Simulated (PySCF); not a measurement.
The aim was a calculation of H₃Al, triplet, at a GFN2-xTB geometry (such geometries of metal compounds can be far from the true shape) (a higher spin typed on purpose: for a closed-shell molecule this is an excited state) with CCSD/STO-3G run with PySCF.

The PySCF input:
```python
from pyscf import gto, scf, cc

mol = gto.M(
    atom='''
Al   -0.008521    0.116017    0.094059
H     0.592355   -1.441775    0.613279
H    -0.412095    1.227768   -0.982922
H    -0.069489   -1.294210   -0.853122
''',
    basis='sto-3g',
    charge=0,
    spin=2,
    verbose=4,
)

mf = scf.UHF(mol)
mf.kernel()

mycc = cc.CCSD(mf, frozen=9)
mycc.kernel()
print('E(CCSD) = %.10f' % mycc.e_tot)
```

Output, abridged:

```
diis_start_cycle = 1
diis_space = 8
diis_damp = 0
SCF conv_tol = 1e-09
SCF conv_tol_grad = None
SCF max_cycles = 50
direct_scf = True
direct_scf_tol = 1e-13
number electrons alpha = 9  beta = 7
Set gradient conv threshold to 3.16228e-05
init E= -240.031082567517

cycle= 1 E= -240.460734649045  delta_E= -0.43  |g|= 0.123  |ddm|=  1.7
cycle= 2 E= -240.483745332113  delta_E= -0.023  |g|= 0.0512  |ddm|= 0.316
cycle= 3 E= -240.489147960669  delta_E= -0.0054  |g|= 0.013  |ddm|= 0.196
cycle= 4 E= -240.489557664665  delta_E= -0.00041  |g|= 0.00413  |ddm|= 0.055
cycle= 5 E= -240.489603967283  delta_E= -4.63e-05  |g|= 0.00195  |ddm|= 0.0166
cycle= 6 E= -240.489617211256  delta_E= -1.32e-05  |g|= 0.000595  |ddm|= 0.0112
cycle= 7 E= -240.489618498699  delta_E= -1.29e-06  |g|= 0.000124  |ddm|= 0.00402
cycle= 8 E= -240.489618547681  delta_E= -4.9e-08  |g|= 2.26e-05  |ddm|= 0.000785
cycle= 9 E= -240.489618549121  delta_E= -1.44e-09  |g|= 8.38e-06  |ddm|= 9.59e-05
cycle= 10 E= -240.489618549349  delta_E= -2.27e-10  |g|= 4.11e-06  |ddm|= 3.43e-05
Extra cycle  E= -240.489618549387  delta_E= -3.83e-11  |g|= 2.84e-06  |ddm|= 9.97e-06
converged SCF energy = -240.489618549387  <S^2> = 2.0432762  2S+1 = 3.0287134

******** <class 'pyscf.cc.uccsd.UCCSD'> ********
CC2 = 0
CCSD nocc = (np.int64(0), np.int64(-2)), nmo = (3, 3)
frozen orbitals 9
max_cycle = 50
direct = 0
conv_tol = 1e-07
conv_tol_normt = 1e-06
diis_space = 6
diis_start_cycle = 0
diis_start_energy_diff = 1e+09
Traceback (most recent call last):
  File "input.py", line 20, in <module>
    mycc.kernel()
  File "site-packages/pyscf/cc/uccsd.py", line 598, in kernel
  File "site-packages/pyscf/cc/uccsd.py", line 614, in ccsd
  File "site-packages/pyscf/cc/ccsd.py", line 1100, in ccsd
  File "site-packages/pyscf/cc/uccsd.py", line 687, in ao2mo
  File "site-packages/pyscf/cc/uccsd.py", line 937, in _make_eris_incore
ValueError: cannot reshape array of size 8 into shape (5,5)
```

Task: Why isn't this the intended calculation, and what should change?

Result: `frozen` counts orbitals, not electrons, and 9 is too many: with 9 alpha and 7 beta electrons it leaves nocc = (0, -2). The run stops with an error: `ValueError: cannot reshape array of size 8 into shape (5,5)`. Mend: give the number of core orbitals, or none as in the mended run.
```diff
-mycc = cc.CCSD(mf, frozen=9)
+mycc = cc.CCSD(mf)
 mycc.kernel()
```
The mended run converges to -240.53785 Eh.
